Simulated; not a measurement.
Stepwise reaction of `[SiH3][O][Zn][O][SiH3]` with hydrogen chloride, as a gas-phase model of exchange steps in deposition or etching. ΔE in kJ/mol.

Computed with an electronic-structure code on PBE0-D4/def2-TZVP structures; ΔE is electronic, products minus reactants. CBS: MP2 limit from def2 TZ/QZ plus the TZ coupled-cluster correction, frozen cores. This one scheme is used for every species. DFT in def2-TZVPP. B3LYP here is the variant with VWN-RPA as its local correlation; programs differ in this. Scalar relativity is left out up to krypton. One conformer a species, not always the lowest.

```
step                                                reaction  PBE-D4  B3LYP-D4  ωB97M-V  CCSD(T)/CBS
   2  `[SiH3][O][Zn][Cl]` + HCl → `[Cl][Zn][Cl]` + `O[SiH3]`   -73.0     -71.4    -75.1        -71.6
```

(1) Give the row of step 1, `[SiH3][O][Zn][O][SiH3]` + HCl → `[SiH3][O][Zn][Cl]` + `O[SiH3]`. (An estimate is asked.)

(2) By hand: ΔE of the 2 steps together at CCSD(T)/CBS.

## Answers

(1) The program gave:
```
step                                                          reaction  PBE-D4  B3LYP-D4  ωB97M-V  CCSD(T)/CBS
   1  `[SiH3][O][Zn][O][SiH3]` + HCl → `[SiH3][O][Zn][Cl]` + `O[SiH3]`   -73.1     -71.7    -75.9        -72.7
```

(2) (-72.7) + (-71.6) = -144.3 kJ/mol, or -72.2 kJ/mol a step.

In ΔE the steps differ by no more than 1.1 kJ/mol. All are downhill at CCSD(T)/CBS. PBE-D4 differs from CCSD(T)/CBS by -1.4 to -0.4 kJ/mol a step. Isolated molecules leave out the surface, adducts and barriers. Largest T1 diagnostic: 0.015.

Wall times of runs on species here (2 to 11 atoms): PBE-D4/def2-TZVPP single point (5 runs), 0.25 to 7.5 s each on 2 to 4 threads, plus one NVIDIA H100 GPU for one of the runs; PBE0-D4/def2-TZVP vibrational analysis (5 runs), 1.5 s to 2.7 min each on 2 to 4 threads, plus one NVIDIA H100 GPU for one of the runs. They ran on various AMD EPYC and Arm Neoverse processors (where recorded). Some hosts and some GPUs were shared with other jobs. The program was a development build.
